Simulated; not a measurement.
Reactions of CH6BClSSi, SMILES `CS[SiH2]BCl`.

Gas-phase electronic energies from the program, PBE0-D4/def2-TZVP geometries. CBS: MP2 limit from def2 TZ/QZ plus the TZ coupled-cluster correction, frozen cores. This one scheme is used for every species. DFT in def2-TZVPP. Triplets are unrestricted, without spin–orbit coupling. def2 core potentials past Kr. For Ga, Se, Te outer-core shells are correlated without core-valence functions, which leaves a few kJ/mol of doubt a bond. Scalar relativity is left out up to krypton. Each species was taken in one conformer, which may not be the lowest.

```csv
reaction,HF/CBS(def2) (kJ/mol),PBE0-D4 (kJ/mol)
`CS[SiH2]BCl` → `[CH2]` (triplet) + `S[SiH2]BCl`,271,421
`CS[SiH2]BCl` → `BCl` + `CS[SiH]`,120,149
`CS[SiH2]BCl` + H₂Se → `CS[SiH2][SeH]` + `BCl`,-92,-81
`CS[SiH2]BCl` → `CSBCl` + `[SiH2]`,163,196
`CS[SiH2]BCl` + H₂ → `[SiH3]BCl` + CH₃SH,6,39
`CS[SiH2]BCl` + H₂Te → `ClB[TeH]` + `CS[SiH3]`,-78,-78
`CS[SiH2]BCl` + `C[NH][GaH2]` → `C[N](C)[GaH2]` + `S[SiH2]BCl`,13,13
`CS[SiH2]BCl` + CH₃OH → `CO[SiH2]SC` + `BCl`,-144,-108
`CS[SiH2]BCl` + CH₄ → `CB[SiH2]SC` + HCl,92,93
`CS[SiH2]BCl` + `N[SiH2]CO` → `CS[SiH2][SiH2]N` + `OCBCl`,-36,-44
```

Give the CCSD(T)/CBS values in the same order. (Best estimate.)

The calculation gave: 423, 138, -86, 184, 39, -82, 13, -121, 94, -36 kJ/mol.

Largest T1 diagnostic: 0.016, for `CS[SiH]`.

Wall-clock times of runs on species here: PBE0-D4/def2-TZVP vibrational analysis (22 runs), 0.15 s to 4.3 min each. They ran on 2 to 4 threads of various AMD EPYC, Arm Neoverse and Intel Xeon processors (where recorded), plus one NVIDIA H100 GPU for one of the runs. Some shared hosts and GPUs; development build.
